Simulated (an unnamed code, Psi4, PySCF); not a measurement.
C5H11Te, charge +1, singlet, at a GFN2-xTB geometry (a state made from the parent by changing its charge) (all electrons, no relativity). Base run: R2SCAN/STO-3G in PySCF.

Input for PySCF:
```python
from pyscf import gto, scf, dft

mol = gto.M(
    atom='''
C     2.450938    0.672296    1.042455
C     1.936081    0.097018   -0.192464
Te    0.065000   -0.372975   -0.719444
C    -1.041646    0.233108    1.123779
C    -2.333564   -0.562309    1.157746
C    -1.270714    1.732188    1.109970
H     1.696895    0.861540    1.801783
H     2.979244    1.604190    0.811774
H     3.230720    0.018270    1.447685
H     2.677563   -0.121934   -0.956013
H    -0.389090   -0.066381    1.948756
H    -2.867741   -0.326690    2.077032
H    -2.982951   -0.306027    0.321669
H    -2.145593   -1.635592    1.146977
H    -1.771433    2.016030    2.034687
H    -0.339260    2.292775    1.044953
H    -1.914928    2.024693    0.282880
''',
    basis='sto-3g',
    charge=1,
    spin=0,
    verbose=4,
)

mf = dft.RKS(mol)
mf.xc = 'r2scan'
mf.kernel()
```

The same geometry, method and basis name were run in the unnamed code and Psi4 and PySCF, at each program's defaults and at the settings that a row names. The base is PySCF at its defaults. Differences at the defaults can come from grids, fitting, cores and function types together. The rows with settings made alike still differ; the cause (another SCF solution, basis table, core potential or functional code) wasn't traced.

| code and settings | ΔE vs base (mEh) | basis functions | E (Eh) | SCF cycles |
|---|---|---|---|---|
| PySCF, defaults (exact integrals, its default grid, spherical functions) | 0.000 | 63 | -6743.90298 | 11 |
| unnamed code, defaults (factorised integrals, its default grid, spherical functions) | -0.208 | 63 | -6743.90318 | - |
| PySCF, fine grid | 0.142 | 63 | -6743.90283 | 11 |
| Psi4, exact integrals, spherical functions, fine grid | 1.296 | 63 | -6743.90168 | 12 |
| unnamed code, high accuracy | -0.207 | 63 | -6743.90318 | - |
